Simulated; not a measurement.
Reactions of C$_{2}$H$_{7}$FSSn, SMILES `C[S][SnH]([CH3])[F]`.

Gas-phase electronic energies from the program, PBE0-D4/def2-TZVP geometries. CCSD(T)/CBS adds triple-zeta CCSD(T) − MP2 to the extrapolated MP2 energy (def2 sets, frozen cores). This one scheme is used for every species. DFT in def2-TZVPP. B3LYP here is the variant with VWN-RPA as its local correlation; programs differ in this. Elements past krypton have def2 core potentials. For Sn outer-core shells are correlated without core-valence functions, which leaves a few kJ/mol of doubt a bond. One conformer a species, not always the lowest.

```json
{"reaction": "`C[S][SnH]([CH3])[F]` + `O[SiH2]N[SiH3]` → `CN([SiH3])[SiH2]O` + `[CH3][SnH]([F])[SH]`", "B2PLYP (kJ/mol)": "27", "PBE-D4 (kJ/mol)": "26", "B3LYP-D4 (kJ/mol)": "25", "CCSD(T)/CBS(def2) (kJ/mol)": "28"}
{"reaction": "`C[S][SnH]([CH3])[F]` + `C=N` → `C=NC` + `[CH3][SnH]([F])[SH]`", "B2PLYP (kJ/mol)": "-6", "PBE-D4 (kJ/mol)": "-4", "B3LYP-D4 (kJ/mol)": "-4", "CCSD(T)/CBS(def2) (kJ/mol)": "0"}
{"reaction": "`C[S][SnH]([CH3])[F]` + NH₃ → `[CH3][SnH]([NH2])[F]` + CH₃SH", "B2PLYP (kJ/mol)": "60", "PBE-D4 (kJ/mol)": "70", "B3LYP-D4 (kJ/mol)": "67", "CCSD(T)/CBS(def2) (kJ/mol)": "65"}
{"reaction": "`C[S][SnH]([CH3])[F]` + `F[SiH3]` → `[CH3][SnH]([F])[SiH2]F` + CH₃SH", "B2PLYP (kJ/mol)": "53", "PBE-D4 (kJ/mol)": "44", "B3LYP-D4 (kJ/mol)": "51", "CCSD(T)/CBS(def2) (kJ/mol)": "58"}
```

Largest T1 diagnostic: 0.013, for `[CH3][SnH]([F])[SiH2]F`.

Wall-clock times of runs on species here: PBE0-D4/def2-TZVP vibrational analysis (8 runs), 7.5 s to 2.8 min each. They ran on 2 to 4 threads of various AMD EPYC, Arm Neoverse and Intel Xeon processors (where recorded), plus one NVIDIA H100 GPU for one of the runs. Some shared hosts and GPUs; development build.
